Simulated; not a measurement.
Isolated molecules relaxed with PBE0-D4/def2-TZVP; ΔE leaves out vibrations. CCSD(T)/CBS is the MP2 limit (def2-TZVPP, def2-QZVPP) plus CCSD(T) − MP2 in def2-TZVPP, frozen cores. This one scheme is used for every species. One conformer a species, not always the lowest.

`B[SiH](C)CO` + H₂ → `B[SiH2]C` + CH₃OH  (hydrogenolysis of the Si–C bond)

```
      species  CCSD(T)/CBS(def2) energy (Eh)
`B[SiH](C)CO`                     -470.52837
           H₂                       -1.17544
   `B[SiH2]C`                     -356.10068
        CH₃OH                     -115.61712
```

(1) Work out ΔE.

Largest T1 diagnostic among the species: 0.011.

Results:

(1) ΔE = (-356.10068) + (-115.61712) − (-470.52837) − (-1.17544) = -0.01399 Eh = -36.7 kJ/mol.

At CCSD(T), def2-SVP lies −10.9 kJ/mol from the extrapolated value and def2-TZVPP −2.3 kJ/mol. From PBE to PBE0 (25 % exact exchange), in def2-TZVPP and without D4, ΔE moves by −5.8 kJ/mol.

Wall-clock times of runs on species here: PBE0-D4/def2-TZVP vibrational analysis (4 runs), 0.15 s to 2.5 min each. They ran on 2 to 4 threads of AMD EPYC 9B14 or Arm Neoverse V2 (where recorded). Some shared hosts; development build.
